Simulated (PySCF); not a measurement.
Polarisability and C₆ of Rn (radon, neutral)

[Rn], closed-shell 1S. Computed with PySCF 2.14 in aug-cc-pVQZ-PP with ECP60MDF (7s7p5d3f2g, 92 functions), with a scalar-relativistic core potential. Coupled (time-dependent) response in atomic units; α is the mean over directions.

```json
{"method": "UHF", "mean α (bohr³)": "32.82", "C₆ (like pair)": "397.1", "S(−4)": "177.8"}
{"method": "PBE", "mean α (bohr³)": "35.74", "C₆ (like pair)": "439.0", "S(−4)": "231.0"}
{"method": "PBE0", "mean α (bohr³)": "34.32", "C₆ (like pair)": "418.8", "S(−4)": "203.6"}
{"method": "r2SCAN0", "mean α (bohr³)": "33.69", "C₆ (like pair)": "419.0", "S(−4)": "183.1"}
{"method": "M06-L", "mean α (bohr³)": "35.97", "C₆ (like pair)": "452.6", "S(−4)": "219.8"}
```

S(−4) is the Cauchy moment in α(ω) = α(0) + S(−4) ω² + …

Reference α: 35 ± 2 bohr³ (recommended; Schwerdtfeger and Nagle, table of static dipole polarizabilities (2023 update)). Published C₆: 408.0 (Gould and Bucko (2016)).

α(iu) at UHF:

```
u (hartree)  α(iu) (bohr³)
          0          32.82
     0.0500          32.38
      0.100          31.16
      0.200          27.26
      0.300          22.88
      0.500          15.73
      0.750          10.30
       1.00          7.224
       1.50          4.193
       2.00          2.807
       3.00          1.566
       5.00         0.7083
```

A single London oscillator, α(iu) = α/(1 + u²/ω²), gives C₆ = (3/4) ω α². Matching the computed C₆ needs ω = 4 × 397.1 / (3 × 32.82²) = 0.492 hartree.

Energies and moments cover only the electrons outside the core potential. Spin-orbit coupling, which splits the p, d and f shells strongly at this Z, is absent.
